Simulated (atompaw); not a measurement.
## Building the PAW (atompaw) potential for N (Z = 7) (PBE, scalar-relativistic).

The input file (atompaw 4.2.0.5):

```
N 7
GGA-PBE scalarrelativistic loggrid 1500 logderivrange -3 5 201
2 2 0 0 0 0
2 1 3
0 0 0
c
v
v
2
1.85 1.40 1.75 1.80
y
-1.05
n
y
0.9
n
y
0.25
y
0.7
n
custom polynom vanderbiltortho besselshape
3 -0.5 troulliermartins
1.10
1.10
1.85
1.85
1.45
1.45
PWSCFOUT
UPFDX 0.0125d0 UPFXMIN -7.d0 UPFZMESH 7.d0
END
```

Command:

```bash
atompaw < N.input > N.log
```

The program printed (summary file):

```
Completed calculations for N (AE)

 Exchange-correlation type: GGA, Perdew-Burke-Ernzerhof

 Radial integration grid is logarithmic
 r0 =   1.0695298E-03 h =   7.4867086E-03   n =      1500 rmax =   8.0000000E+01

 Scalar relativistic calculation

 AEatom converged in  28 iterations
   nz     =   7.00
   delta  =       6.724065162209E-17

 All Electron Orbital energies:
  n  l      occupancy      energy
  1  0      2.0000000E+00 -2.8276448E+01
  2  0      2.0000000E+00 -1.3658137E+00
  2  1      3.0000000E+00 -5.2109561E-01

 Total energy
   Total                    :     -108.90608090310923

 ---
 Completed calculations for N (SC)

 Exchange-correlation type: GGA, Perdew-Burke-Ernzerhof

 Radial integration grid is logarithmic
 r0 =   1.0695298E-03 h =   7.4867086E-03   n =      1500 rmax =   8.0000000E+01

 Scalar relativistic calculation

 SCatom converged in   1 iterations
   nz     =   7.00
   delta  =       8.403900824491E-17

 Valence Electron Orbital energies:
  n  l      occupancy      energy
   2  0      2.0000000E+00 -1.3658137E+00
   2  1      3.0000000E+00 -5.2109561E-01

 Total energy
   Total                    :     -108.90608090143520
   Valence                  :      -27.60714348542916

 PAW parameters:
       lmax =            2
         rc =    1.8508553699043035
        irc =          997
   rc_shape =    1.4027789322566941
    rc_vloc =    1.7563009115045858
    rc_core =    1.8097245346712785
   Vloc: Norm-conserving Troullier-Martins with l= 3;e=  -5.0000E-01
   Projector type: polynomial pseudization + Vanderbilt ortho.
   Bessel compensation charge shape zeroed at   1.4028E+00

 Number of basis functions     6
 No.   n  nodes  l      Energy         Cp coeff         Occ
  1    2    1    0   -0.1365814E+01  0.1070485E+05  0.2000000E+01
  2  999    2    0   -0.1050000E+01  0.1447516E+04  0.0000000E+00
  3    2    0    1   -0.5210956E+00 -0.7759532E+02  0.3000000E+01
  4  999    1    1    0.9000000E+00 -0.4121989E+01  0.0000000E+00
  5  999    0    2    0.2500000E+00  0.3055221E+06  0.0000000E+00
  6  999    1    2    0.7000000E+00  0.2266190E+06  0.0000000E+00

 Eigenvalues of overlap operator (in the basis of projectors):
    1        3.60773544E-01
    2        3.85283345E-01
    3        8.79861444E+00
    4        6.38364123E+01
    5        4.93446331E+03
    6        8.50892292E+06

 Orbital leakage outside PAW augmentation regions
   orb  is_core?  %out_of_sphere
   1 0    T           0.00
   2 0    F          16.83
   2 1    F          26.29

 Summary of PAW energies
   Total valence energy     :    -27.60715134010980
   Smooth energy            :     12.22365909054346
   One center               :    -39.83081043065326
   Smooth kinetic           :      7.42216573298813
   Vloc energy              :      0.58638267875550
   Smooth exch-corr         :     -3.53229303696839
   One-center xc            :     -9.60043749838466
```

The run took about 1.8 s on one core of a shared server CPU.
